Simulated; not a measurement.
Md79+, configuration [Ar] 3d4.

Method: Dirac Kohn-Sham, PBE, spin-unpolarised, spherical densities, point nucleus; open shells are shared between the two j in proportion to 2j + 1; computed with a radial shooting solver on a logarithmic mesh with Libxc functionals.

Energy parts (hartree):
total: -28429.4083
kinetic: 39024.0269
electron-nucleus: -70113.0367
Hartree: 2976.1143
exchange-correlation: -316.5128

Orbitals (lengths in bohr, moments of r in powers of bohr):
orbital  occ.  eigenvalue (hartree)      <r^2>  small-component weight
1s1/2       2             -5622.309  0.0001976                1.60e-01
2s1/2       2             -1282.617   0.002836                3.88e-02
2p1/2       2             -1249.624   0.001909                3.88e-02
2p3/2       4             -1020.370   0.003034                3.15e-02
3s1/2       2             -488.4859    0.01723                1.46e-02
3p1/2       2             -475.3607    0.01519                1.45e-02
3p3/2       4             -415.6757    0.02013                1.25e-02
3d3/2     1.6             -398.7236    0.01456                1.22e-02
3d5/2     2.4             -386.7943    0.01582                1.17e-02

The highest occupied level is 3d5/2 at -10525.2 eV. The density falls to 0.001 e/bohr^3 at r = 0.44 bohr. Summed over all electrons, <r^2> = 0.2287 bohr^2, which gives a Langevin (diamagnetic) susceptibility term of -0.181 x 10^-6 cm^3/mol.

Cost: the calculation behind this took 0.07 s on one thread (processor not recorded).
